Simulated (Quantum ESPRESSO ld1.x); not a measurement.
Values are calculated unless marked as measured or tabulated.
Am+, 94 electrons, occupied as [Rn] 5f6 7s1.5 7p0.5 (fractional occupations, a model configuration). Code: ld1.x of Quantum ESPRESSO 7.5. Model: Dirac Kohn-Sham, PBEsol, spin-unpolarised, spherical densities, point nucleus; open shells fill j = l - 1/2 first.

Radial electron density D(r) = 4 pi r^2 rho(r):

| r (bohr) | D(r) (e/bohr) |
|---|---|
| 0.002302 | 72.05 |
| 0.002702 | 84.04 |
| 0.00317 | 96.75 |
| 0.00375 | 110.4 |
| 0.004401 | 122.8 |
| 0.005206 | 134.5 |
| 0.00611 | 143.2 |
| 0.00717 | 148.7 |
| 0.008481 | 150.2 |
| 0.009953 | 147.7 |
| 0.01177 | 142.0 |
| 0.01382 | 135.6 |
| 0.01621 | 131.3 |
| 0.01918 | 132.4 |
| 0.02251 | 140.5 |
| 0.02663 | 155.7 |
| 0.03125 | 172.0 |
| 0.03667 | 183.4 |
| 0.04337 | 184.0 |
| 0.0509 | 173.0 |
| 0.06021 | 157.2 |
| 0.07066 | 150.1 |
| 0.08292 | 157.5 |
| 0.09809 | 174.3 |
| 0.1151 | 181.1 |
| 0.1351 | 166.3 |
| 0.1598 | 135.5 |
| 0.1875 | 115.4 |
| 0.2218 | 118.6 |
| 0.2603 | 131.1 |
| 0.3055 | 127.7 |
| 0.3614 | 100.2 |
| 0.4241 | 68.64 |
| 0.5016 | 49.37 |
| 0.5887 | 44.17 |
| 0.6908 | 40.93 |
| 0.8172 | 33.44 |
| 0.959 | 24.90 |
| 1.134 | 18.10 |
| 1.331 | 13.73 |
| 1.562 | 10.06 |
| 1.848 | 6.502 |
| 2.169 | 3.828 |
| 2.565 | 2.110 |
| 3.011 | 1.301 |
| 3.533 | 0.8844 |
| 4.179 | 0.5703 |
| 4.904 | 0.3185 |
| 5.802 | 0.1360 |
| 6.808 | 0.04730 |
| 7.989 | 0.01264 |
| 9.451 | 0.002281 |
| 11.09 | 0.0003135 |

D(r) has 4 maxima, at r = 0.00828, 0.0400, 0.112, 0.278 bohr, and minima at 0.0173, 0.0707, 0.198 bohr, inside which lie 2.10, 10.85, 30.18 electrons.

Cost: the run behind this took 1.1 s (wall time) on one thread (processor not recorded).
